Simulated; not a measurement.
The curium ion Cm3+, configuration [Rn] 5f3 6d2 7s2 (not the ground configuration). All-electron calculation, Dirac Kohn-Sham, BLYP, spin-unpolarised, spherical densities, point nucleus; open shells fill j = l - 1/2 first. Program: a radial shooting solver on a logarithmic mesh with Libxc functionals.

X-ray form factor f0, the Fourier transform of the density (f0(0) = 93):

| sin(theta)/lambda (1/angstrom) | f0 (electrons) |
|---|---|
| 0.05 | 91.828 |
| 0.1 | 88.698 |
| 0.15 | 84.467 |
| 0.2 | 79.925 |
| 0.25 | 75.515 |
| 0.3 | 71.394 |
| 0.4 | 64.074 |
| 0.5 | 57.875 |
| 0.6 | 52.599 |
| 0.8 | 44.044 |
| 1 | 37.435 |
| 1.25 | 31.103 |
| 1.5 | 26.130 |
| 2 | 19.012 |

Time and hardware: the run behind this took 0.24 s of wall time on one thread (processor not recorded).
